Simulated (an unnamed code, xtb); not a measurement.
Species: sum formula HBOF, charge 1, multiplicity 1. It need not be the lowest isomer of its formula. SMILES: [OH+]=BF

Atoms: F1, B2, O3, H4. Bonds: F1-B2, B2-O3, O3-H4.

Optimised bond lengths (Å) and angles (degrees) at several levels: GFN2-xTB with xtb; SVWN5/def2-TZVP with the unnamed code; wB97X-V/def2-TZVP with the unnamed code.

```csv
coordinate,GFN2-xTB,SVWN5/def2-TZVP,wB97X-V/def2-TZVP
F1-B2,1.237,1.240,1.243
B2-O3,1.206,1.233,1.242
O3-H4,0.970,0.982,0.971
F1-B2-O3,179.9,175.8,175.3
B2-O3-H4,178.9,151.5,142.6
```
